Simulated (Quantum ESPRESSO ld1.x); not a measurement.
Bk LI, 47 electrons, occupied as [Ar] 3d10 4s2 4p5.75 4d10 4f1 5f0.25 (fractional occupations, a model configuration). All-electron calculation, scalar-relativistic Kohn-Sham, LDA (Slater exchange, Perdew-Zunger correlation), spin-polarised, spherical densities, point nucleus; open shells are filled with parallel spins first. Program: ld1.x of Quantum ESPRESSO 7.5.

Normalised radial functions P(r) = r R(r), r in bohr:

r,4d up
0.0006683,0.0000
0.0008633,0.0001
0.001115,0.0001
0.001441,0.0002
0.001861,0.0004
0.002404,0.0009
0.003105,0.0017
0.004043,0.0034
0.005223,0.0066
0.006747,0.0128
0.008715,0.0245
0.01126,0.0464
0.01454,0.0861
0.01878,0.1557
0.02427,0.2714
0.03134,0.4511
0.04049,0.7030
0.0523,1.0037
0.06756,1.2673
0.08727,1.3269
0.1127,0.9776
0.1456,0.1226
0.1881,-1.0274
0.2449,-1.9414
0.3164,-2.0351
0.4087,-1.3939
0.528,-0.6064
0.682,-0.1530
0.881,-0.0195
1.138,-0.0010
1.47,0.0000

4d up: eigenvalue -3004.8 eV, 1 radial node at r = 0.150 bohr, <r> = 0.296 bohr, 90 % of the charge inside 0.432 bohr.

Cost: the calculation behind this took 1.1 s on one thread of Intel Xeon at 2.6 GHz. The host was shared, so the time is rough.
